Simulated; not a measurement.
Problem. Predict a relaxed structure of LaCp2F(THF) (C₁₄H₁₈FLaO), charge 0, singlet, at PBE-D4/def2-SVP.

Solution. 
Cartesian coordinates in Å:
```
La 0.8441 0.9218 0.4013
C 2.3584 2.2081 -1.6205
C 1.4442 3.2112 -1.1708
C 0.1402 2.8432 -1.6022
C 0.2466 1.6155 -2.3269
C 1.6172 1.2299 -2.3470
H 3.4481 2.2161 -1.4786
H 1.7019 4.1129 -0.5981
H -0.7820 3.4126 -1.4225
H -0.5793 1.0899 -2.8267
H 2.0350 0.3426 -2.8419
C 2.9274 -0.4846 1.7109
C 3.0482 -0.8741 0.3417
C 1.9393 -1.7103 0.0237
C 1.1356 -1.8385 1.1978
C 1.7487 -1.0865 2.2413
H 3.6368 0.1417 2.2708
H 3.8646 -0.5991 -0.3399
H 1.7605 -2.2015 -0.9436
H 0.2290 -2.4530 1.2953
H 1.3837 -0.9881 3.2727
F 0.1577 2.1080 2.1117
O -1.5149 -0.0629 0.1784
C -2.3480 -0.1533 1.3727
C -3.5367 -1.0121 0.9513
C -2.8954 -1.9692 -0.0658
C -1.9277 -1.0468 -0.8051
H -2.6055 0.8761 1.6896
H -1.7544 -0.6328 2.1837
H -4.0050 -1.5322 1.8095
H -4.3154 -0.3885 0.4633
H -2.3387 -2.7751 0.4578
H -3.6266 -2.4467 -0.7467
H -1.0208 -1.5601 -1.1872
H -2.4170 -0.5141 -1.6501
```
The metal has 12 neighbours: C 2.83 Å, C 2.84 Å, C 2.86 Å, C 2.88 Å, C 2.87 Å, C 2.83 Å, C 2.84 Å, C 2.88 Å, C 2.89 Å, C 2.87 Å, F 2.19 Å, O 2.57 Å. This is one stationary point.

In the def2 sets La takes a core potential; there is no spin–orbit coupling.

The PBE-D4/def2-SVP relaxation behind this (35 atoms in its input) took 58 s of wall time on one NVIDIA H100 GPU, with 2 threads of AMD EPYC 7R13. Launch command: `dft run in.yaml --threads 2 --pin off --events-out ev --progress --plain --max-ram 32768MiB --backend cuda --devices 0, --max-vram 18GiB`. The host and GPU were shared, so the time is rough. The program was a development build.
